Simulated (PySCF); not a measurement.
From one molecule to another.

First species: 4-ethyl-1,3-dioxolan-2-one, C5H8O3.
Z-matrix (Å and degrees, PBE0-D3(BJ)/def2-SVP geometry), rows numbered from 1:
```
C 
C   1  1.5184
C   2  1.5176  1  113.26
C   3  1.5315  2  114.04  1   172.59
O   4  1.4135  3  103.10  2   -96.88
C   5  1.3491  4  109.98  3   -18.39
O   6  1.1856  5  125.06  4  -173.06
O   6  1.3485  5  109.79  4     6.92
H   1  1.0994  2  110.70  3   -59.22
H   1  1.1016  2  111.25  3    60.49
H   1  1.0994  2  111.14  3  -179.46
H   2  1.1042  1  110.54  3   121.63
H   2  1.1037  1  110.69  3  -120.89
H   3  1.1007  2  110.48  1   -59.96
H   4  1.1021  3  112.72  2   145.21
H   4  1.0989  3  112.96  2    20.99
```

Second species: C₂H₇NSi.
InChI=1S/C2H7NSi/c1-3-2-4/h2H,1,4H3/b3-2+

Levels: PBE0/def2-SVPD for dipole moment, HOMO energy, LUMO energy, HOMO–LUMO gap, static isotropic polarisability and electronic spatial extent ⟨r²⟩ about the centre of nuclear charge; TDDFT PBE0/def2-SVPD for lowest singlet excitation; TDA PBE0/def2-SVPD for lowest triplet excitation (Tamm–Dancoff); ΔSCF PBE0/def2-SVPD for vertical ionisation energy; PBE0-D3(BJ)/def2-SVP for rotational constant A and rotational constant C. Geometries: PBE0-D3(BJ)/def2-SVP. Each species is one conformer at its optimised geometry, gas phase, non-relativistic unless stated; the electronic structure was computed with PySCF and density fitting.

Dipoles, sizes and rotational constants follow the conformer. The torsions of the flexible species, by atom-mapped SMILES:
- `[CH3:1][CH2:2][C@@H:3]1[CH2:4][O:5][C:6](=[O:7])[O:8]1`: C1–C2–C3–C4 173°

```csv
property,column X,column Y
dipole moment,1.53 D,5.52 D
HOMO energy,-7.21 eV,-8.69 eV
LUMO energy,-1.05 eV,0.30 eV
HOMO–LUMO gap,6.16 eV,8.99 eV
lowest singlet excitation,4.28 eV,7.12 eV
lowest triplet excitation (Tamm–Dancoff),3.44 eV,6.60 eV
static isotropic polarisability,64.7 au,67.9 au
vertical ionisation energy,9.29 eV,10.82 eV
electronic spatial extent ⟨r²⟩ about the centre of nuclear charge,554 bohr²,969 bohr²
rotational constant A,30.144 GHz,3.806 GHz
rotational constant C,2.356 GHz,1.273 GHz
```

(1) Which column belongs to which species?

(2) How does each property change from the first species to the second?

## Answers

(1) Column X is the second species and column Y the first. The first has 16 atoms and 62 electrons, the second 11 and 40.

(2) dipole moment -3.99 D; HOMO energy +1.48 eV; LUMO energy -1.35 eV; HOMO–LUMO gap -2.83 eV; lowest singlet excitation -2.84 eV; lowest triplet excitation (Tamm–Dancoff) -3.16 eV; static isotropic polarisability -3.2 au; vertical ionisation energy -1.53 eV; electronic spatial extent ⟨r²⟩ about the centre of nuclear charge -415 bohr²; rotational constant A +26.338 GHz; rotational constant C +1.083 GHz.

On the first: The vertical singlet–triplet gap S1 − T1 is 0.52 eV (TDDFT singlet less Tamm–Dancoff triplet). S1 lies 1.87 eV below the HOMO–LUMO gap.

On the second: The 10 singlets span 4.28 to 7.98 eV, and their oscillator strengths add up to 0.51. The vertical singlet–triplet gap S1 − T1 is 0.84 eV (TDDFT singlet less Tamm–Dancoff triplet; S1: HOMO→LUMO, weight 0.99; T1: HOMO→LUMO, weight 0.97).

Wall times with 11 to 16 atoms in the input: PBE0-D3(BJ)/def2-SVP geometry optimisation (2 runs), 17 s to 2 min each; TDDFT PBE0/def2-SVPD (2 runs), 18 s to 5.3 min each. They ran on one thread of Arm Neoverse V1 (where recorded). The times give a sense of scale, and aren't a controlled comparison. Some hosts were shared with other jobs, which can slow a run.
